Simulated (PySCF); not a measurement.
Isomers of C4H9NO2Si. Level of theory: PySCF, TDDFT wB97X-D/def2-SVPD, vertical, gas phase, core orbitals frozen in the response. Geometries: GFN2-xTB; one conformer of each isolated species. Triplets are in the Tamm–Dancoff approximation. 'Strongest' means the level of largest summed f among the lowest 8 singlets; it needn't be the same kind of state in each.

Task: Rank by computed lowest triplet energy, highest first.
A. `C=C(O[SiH3])C(=O)NC`
B. `C/C(C=O)=N/CO[SiH3]`
C. `C[C@H]1O[SiH2]CNC1=O`
D. `CO[SiH2]/N=C(/C)C=O`

Result: C (5.17 eV), A (3.87 eV), B (3.72 eV), D (2.42 eV).

| SMILES | T1 (eV) | LUMO (eV) | α (au) | HOMO (eV) | strongest (eV) | first f ≥ 0.01 (nm) | S1 mainly |
| --- | --- | --- | --- | --- | --- | --- | --- |
| C[C@H]1O[SiH2]CNC1=O | 5.17 | 1.80 | 82.4 | -9.12 | 7.16 | 183 | H→L+2 (60%) |
| C=C(O[SiH3])C(=O)NC | 3.87 | 0.95 | 89.6 | -9.14 | 6.27 | 207 | H-2→L (95%) |
| C/C(C=O)=N/CO[SiH3] | 3.72 | 1.00 | 87.8 | -8.91 | 7.56 | 187 | H→L (81%) |
| CO[SiH2]/N=C(/C)C=O | 2.42 | -0.93 | 87.2 | -9.17 | 5.62 | 238 | H→L (94%) |

H and L stand for HOMO and LUMO.

- `C[C@H]1O[SiH2]CNC1=O`: Löwdin shares by element: HOMO oxygen 67%, carbon 19% or more; LUMO carbon 27% or more, silicon 23% (atoms not listed hold the other 49%).
- `C=C(O[SiH3])C(=O)NC`: Löwdin shares by element: HOMO carbon 50% or more, oxygen 34% (atoms not listed hold the other 16%); LUMO carbon 62% or more, oxygen 12% or more (atoms not listed hold the other 27%).
- `C/C(C=O)=N/CO[SiH3]`: Löwdin shares by element: HOMO oxygen 37% or more, nitrogen 23%, carbon 23% or more (atoms not listed hold the other 18%); LUMO carbon 43% or more, oxygen 21% or more, nitrogen 13% (atoms not listed hold the other 23%).
- `CO[SiH2]/N=C(/C)C=O`: Löwdin shares by element: HOMO nitrogen 43%, carbon 19% or more, silicon 10% (atoms not listed hold the other 28%); LUMO carbon 44% or more, oxygen 24% or more, nitrogen 20%.

Run times: 4 timed runs behind this (TDDFT wB97X-D/def2-SVPD; inputs of 17 atoms) needed 74 s to 2 min of wall time each, on one thread of Arm Neoverse N1 or Arm Neoverse V1. The hosts were shared with other jobs.
